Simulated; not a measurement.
A geometry optimisation was started from the structure below. C3H2S3 (intended: SMILES S=c1sccs1), positions of C2 and S3 exchanged.

```xyz
8

S      2.9274     0.0009     0.6964
C      0.6011    -1.3522     0.0151
S      1.5360     0.0005     0.3654
C     -0.9487    -0.6964    -0.2915
C     -0.9788     0.6958    -0.1670
S      0.5427     1.3526     0.2570
H     -1.8119    -1.2930    -0.5533
H     -1.8678     1.2918    -0.3221
```
Charge 0, spin multiplicity 1.

Problem. Describe the outcome of relaxing it with B3LYP (VWN5)-D3(BJ)/def2-TZVP, restricted.

Solution. After 29 energy evaluations the energy has fallen by 1157.0 kJ/mol and it rearranges. Against the start: No longer counted as bonds: S3–S6 (1.68 → 4.15 Å). The end point (C1): minimum.

Final geometry:
```xyz
8

S      3.1461    -0.9613     1.3843
C      0.6528    -0.6471    -0.2204
S      2.2148    -0.8336    -0.3374
C     -0.6399    -0.4190    -0.1884
C     -1.2478     0.9110    -0.1581
S     -0.4720     2.3316    -0.2269
H     -1.3193    -1.2703    -0.1720
H     -2.3346     0.8887    -0.0811
```

Another start of this set ends 224.8 kJ/mol lower at this level (the intended structure, SMILES S=c1sccs1; C2v). The run left the plane of its flat start without a push: numerical noise or an electronic solution of lower symmetry broke it. Bonds are judged by distance (1.2 times the sum of covalent radii, 1.32 for bridging hydrogen, 1.5 where pieces are held stiffly; atoms across a flat four-ring of two O, N, S or halogen bridges, and doubly bridged s-block atoms, are not joined).
